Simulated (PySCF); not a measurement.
B(Cl)(OH)2(NH3) (BClH5NO2), SMILES N.OB(Cl)O (of its parts, which are bonded in the computed structure), neutral, multiplicity 1.

Geometry: PBE-D3(BJ)/def2-SVP. Other conformers were not sampled.

Computed with PBE-D3(BJ)/def2-SVP (PySCF 2.14.0).

Frequencies are harmonic and unscaled.

Question: Estimate the vibrational spectrum. (An estimate is asked for; the answer gives what the named calculation found.)

Answer: 
```json
[
 {"mode": "1", "ν (cm⁻¹)": "101", "IR (km/mol)": "0.4", "moving atoms (share of kinetic energy)": "H 98 %"},
 {"mode": "2", "ν (cm⁻¹)": "209", "IR (km/mol)": "2.2", "moving atoms (share of kinetic energy)": "H 32 %, O 28 %, N 22 %, Cl 15 %"},
 {"mode": "3", "ν (cm⁻¹)": "250", "IR (km/mol)": "35.7", "moving atoms (share of kinetic energy)": "O 51 %, H 28 %, N 13 %, Cl 9 %"},
 {"mode": "4", "ν (cm⁻¹)": "284", "IR (km/mol)": "50.0", "moving atoms (share of kinetic energy)": "H 70 %, O 11 %, Cl 9 %"},
 {"mode": "5", "ν (cm⁻¹)": "324", "IR (km/mol)": "54.3", "moving atoms (share of kinetic energy)": "H 46 %, O 31 %, Cl 10 %"},
 {"mode": "6", "ν (cm⁻¹)": "344", "IR (km/mol)": "9.3", "moving atoms (share of kinetic energy)": "O 38 %, H 26 %, Cl 25 %"},
 {"mode": "7", "ν (cm⁻¹)": "365", "IR (km/mol)": "50.4", "moving atoms (share of kinetic energy)": "H 38 %, O 27 %, Cl 18 %, N 14 %"},
 {"mode": "8", "ν (cm⁻¹)": "450", "IR (km/mol)": "5.0", "moving atoms (share of kinetic energy)": "H 41 %, N 27 %, O 21 %"},
 {"mode": "9", "ν (cm⁻¹)": "527", "IR (km/mol)": "70.8", "moving atoms (share of kinetic energy)": "O 31 %, B 27 %, H 24 %, Cl 11 %"},
 {"mode": "10", "ν (cm⁻¹)": "626", "IR (km/mol)": "112.1", "moving atoms (share of kinetic energy)": "B 53 %, H 24 %, N 14 %"},
 {"mode": "11", "ν (cm⁻¹)": "788", "IR (km/mol)": "5.6", "moving atoms (share of kinetic energy)": "H 64 %, N 20 %, O 15 %"},
 {"mode": "12", "ν (cm⁻¹)": "812", "IR (km/mol)": "52.7", "moving atoms (share of kinetic energy)": "H 56 %, O 21 %, N 15 %"},
 {"mode": "13", "ν (cm⁻¹)": "931", "IR (km/mol)": "185.8", "moving atoms (share of kinetic energy)": "H 50 %, O 34 %, B 15 %"},
 {"mode": "14", "ν (cm⁻¹)": "1044", "IR (km/mol)": "237.4", "moving atoms (share of kinetic energy)": "H 63 %, B 21 %, O 15 %"},
 {"mode": "15", "ν (cm⁻¹)": "1121", "IR (km/mol)": "262.0", "moving atoms (share of kinetic energy)": "B 43 %, H 41 %, O 16 %"},
 {"mode": "16", "ν (cm⁻¹)": "1228", "IR (km/mol)": "190.5", "moving atoms (share of kinetic energy)": "H 81 %, N 18 %"},
 {"mode": "17", "ν (cm⁻¹)": "1278", "IR (km/mol)": "263.9", "moving atoms (share of kinetic energy)": "B 71 %, O 19 %, H 9 %"},
 {"mode": "18", "ν (cm⁻¹)": "1536", "IR (km/mol)": "23.0", "moving atoms (share of kinetic energy)": "H 95 %"},
 {"mode": "19", "ν (cm⁻¹)": "1555", "IR (km/mol)": "17.5", "moving atoms (share of kinetic energy)": "H 95 %"},
 {"mode": "20", "ν (cm⁻¹)": "3367", "IR (km/mol)": "6.8", "moving atoms (share of kinetic energy)": "H 98 %"},
 {"mode": "21", "ν (cm⁻¹)": "3496", "IR (km/mol)": "40.0", "moving atoms (share of kinetic energy)": "H 92 %, N 8 %"},
 {"mode": "22", "ν (cm⁻¹)": "3512", "IR (km/mol)": "45.5", "moving atoms (share of kinetic energy)": "H 92 %, N 8 %"},
 {"mode": "23", "ν (cm⁻¹)": "3765", "IR (km/mol)": "41.0", "moving atoms (share of kinetic energy)": "H 94 %"},
 {"mode": "24", "ν (cm⁻¹)": "3775", "IR (km/mol)": "53.7", "moving atoms (share of kinetic energy)": "H 94 %"}
]
```
